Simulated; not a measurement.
Values are calculated unless marked as measured or tabulated.
Problem. The oganesson ion Og7+ is in [Rn] 5f14 6d10 7s1. Code: a radial shooting solver on a logarithmic mesh with Libxc functionals. Model: scalar-relativistic Kohn-Sham, PBEsol, spin-polarised, spherical densities, finite nucleus; Fermi nuclear charge, rms radius of each element as measured or else 0.836 A^(1/3) + 0.57 fm. Open shells are filled with parallel spins first. One electron is removed from 6p, 7s, 6d, 5f in turn, with full relaxation. Which removal costs least, and what does each cost?

Solution. 7s 108.11 eV; 6d 121.68 eV; 6p 200.65 eV; 5f 248.61 eV. The 7s electron leaves first.

Cost: 5 timed runs behind this needed 0.41 to 0.43 s of wall time each (median 0.42 s), on one thread (processor not recorded).
